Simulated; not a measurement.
CHCl₃W⁺, that is W(CH)Cl3 with one electron fewer. Charge 1, multiplicity 2. Geometry PBE-D4/def2-SVP, that of the neutral singlet; atoms count from 1.

```csv
atom,x (Å),y (Å),z (Å)
W1,-0.408,-0.186,-0.211
C2,1.035,0.473,0.534
H3,1.942,0.887,1.002
Cl4,0.195,-0.492,-2.390
Cl5,-1.979,1.436,0.118
Cl6,-0.785,-2.117,0.947
```

In the def2 sets W takes a core potential; there is no spin–orbit coupling.

Q: Estimate the Mulliken populations from the PBE0/def2-TZVP orbitals of the program.

A: 
| atom | charge (e) | spin (α − β) | d electrons |
| --- | --- | --- | --- |
| W1 | 1.06 | 0.14 | 3.95 |
| C2 | -0.08 | 0.59 | – |
| H3 | 0.25 | -0.02 | – |
| Cl4 | -0.05 | 0.20 | – |
| Cl5 | -0.10 | 0.03 | – |
| Cl6 | -0.09 | 0.05 | – |
Mulliken values and Mayer orders depend strongly on the basis.

Q: Where does the spin sit?

A: Summed by element: W 0.14, C 0.59, H -0.02, Cl 0.28, of 1 unpaired in all. Largest on single atoms: C2 0.59, Cl4 0.20, W1 0.14.

Q: And the Mayer bond orders between bonded heavy atoms (over 0.3)?

A: W1–C2 2.22 (1.75 Å); W1–Cl4 1.33 (2.28 Å); W1–Cl5 1.30 (2.28 Å); W1–Cl6 1.30 (2.28 Å).
